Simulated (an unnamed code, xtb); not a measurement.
**C4H4BFO: which of two isomers lies lower**

Structure X is `Bc1ccoc1F`, a singlet and structure Y is `Bc1occc1F`, a singlet. Both are isolated molecules in the gas phase, relaxed with PBE-D3(BJ)/def2-SVP; the shapes shown needn't be the lowest conformers.

X (Å):

```xyz
11

C    -0.4705   -1.5834    0.2775
C    -1.5006   -2.4182   -0.3318
C    -2.6856   -1.7485   -0.2495
C    -1.1924   -0.4594    0.6716
B     1.0222   -1.8187    0.4662
F    -0.8149    0.6399    1.2761
O    -2.4925   -0.5210    0.3793
H     1.5321   -2.8511    0.0732
H     1.7093   -0.9754    1.0102
H    -1.3406   -3.4078   -0.7748
H    -3.7156   -1.9523   -0.5556
```

Y (Å):

```yaml
atoms:
  - { symbol: C, position_ang: [-0.3018, -1.6317, 0.3540] }
  - { symbol: C, position_ang: [-2.1406, -2.5544, -0.4967] }
  - { symbol: C, position_ang: [-2.5229, -1.2655, -0.1657] }
  - { symbol: C, position_ang: [-1.3448, -0.6912, 0.3735] }
  - { symbol: B, position_ang: [1.1411, -1.5775, 0.7916] }
  - { symbol: F, position_ang: [-1.2387, 0.5482, 0.8296] }
  - { symbol: O, position_ang: [-0.8545, -2.7892, -0.2035] }
  - { symbol: H, position_ang: [1.8574, -2.5493, 0.6659] }
  - { symbol: H, position_ang: [1.5645, -0.5445, 1.2690] }
  - { symbol: H, position_ang: [-2.6962, -3.3876, -0.9440] }
  - { symbol: H, position_ang: [-3.5049, -0.7991, -0.2911] }
```

Runs give these differences E(Y) − E(X): GFN2-xTB −9.46 kJ/mol; HF/STO-3G +6.55 kJ/mol (at GFN2-xTB geometries); r2SCAN-D4/def2-SVP −1.87 kJ/mol (at GFN2-xTB geometries).

Q: Which of the two would you expect CCSD(T)/def2-SVP + ΔMP2/def2-TZVPP electronic energies to favour?

A: Too close to call at this level: CCSD(T)/def2-SVP + ΔMP2/def2-TZVPP gives E(Y) − E(X) = +4.78 kJ/mol.

Level by level:

| level | geometry | E(Y) − E(X) (kJ/mol) | departure from the last row (kJ/mol) | job, with rough time for the two |
| --- | --- | --- | --- | --- |
| GFN2-xTB | GFN2-xTB | −9.46 | −14.24 | optimisation |
| HF/STO-3G | GFN2-xTB | +6.55 | +1.77 | single point, 3.2 s |
| r2SCAN-D4/def2-SVP | GFN2-xTB | −1.87 | −6.65 | single point, 11 s |
| PBE-D3(BJ)/def2-SVP | PBE-D3(BJ)/def2-SVP | −3.15 | −7.92 | optimisation, 2 min |
| HF/def2-SVP | PBE-D3(BJ)/def2-SVP | +12.61 | +7.84 | part of the CCSD(T) run |
| MP2/def2-SVP | PBE-D3(BJ)/def2-SVP | +6.02 | +1.24 | part of the CCSD(T) run |
| CCSD(T)/def2-SVP | PBE-D3(BJ)/def2-SVP | +6.99 | +2.21 | single point |
| CCSD(T)/def2-SVP + ΔMP2/def2-TZVPP | PBE-D3(BJ)/def2-SVP | +4.78 |  | single point, 2.1 min |

As drawn, both hold the same kinds of bond in the same numbers.

GFN2-xTB, PBE-D3(BJ)/def2-SVP put the two in the other order. r2SCAN-D4/def2-SVP finds them nearly level. The largest departure from CCSD(T)/def2-SVP + ΔMP2/def2-TZVPP is that of GFN2-xTB, 14.24 kJ/mol. The last row adds to CCSD(T) the change of the MP2 difference between the two basis sets, here −2.21 kJ/mol.

With thermal terms from frequencies at re-optimised GFN2-xTB minima (ideal gas, soft modes damped towards free rotors, one conformer each, 298.15 K, 1 atm): the zero-point term adds +0.33 kJ/mol; ΔH is +4.86 and ΔG +5.39 kJ/mol.

The correlated steps freeze 7 core orbitals. Programs: unnamed code, xtb 6.7.1; the last row on 2 threads of Intel(R) Xeon(R) Processor @ 2.50GHz (Skylake/Cascade Lake) on a shared host.
